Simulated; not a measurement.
Input file:

```yaml
crystal:
  periodic: [false, false, false]
  atoms:
    - { symbol: Ta, position_ang: [-0.597982, 0.301202, 0.237383] }
    - { symbol: Cl, position_ang: [2.995085, -0.216497, 0.820245] }
    - { symbol: O, position_ang: [0.055315, -0.369398, 1.895128] }
    - { symbol: H, position_ang: [1.010797, -0.47052, 2.092494] }
    - { symbol: O, position_ang: [0.338451, -0.001363, -1.415857] }
    - { symbol: H, position_ang: [0.054053, -0.717227, -2.01113] }
    - { symbol: F, position_ang: [-2.070011, 1.486426, 0.335759] }
    - { symbol: O, position_ang: [-1.732988, -1.203761, -0.044396] }
    - { symbol: H, position_ang: [-2.169521, -2.055332, 0.098956] }
    - { symbol: F, position_ang: [0.55138, 1.840526, 0.419541] }
    - { symbol: H, position_ang: [2.47072, 0.954843, 0.427477] }
basis:
  gaussian: { orbitals: def2-SVP }
hamiltonian:
  xc: pbe
  dispersion: d4
relax:
  f_tol: 0.03
  max_steps: 50
```

Run as:

```bash
$ dft run input.yaml --threads 4 --pin off --max-ram 5120MiB --backend cpu --events-out ev --progress --plain --runs-dir out
```

Hardware: 4 threads of Arm Neoverse V1, with other jobs on the host.

Problem. Roughly how long does this run take, and how much memory?

Solution. 40 s, with a peak of 0.21 GiB, for 18 ionic steps.
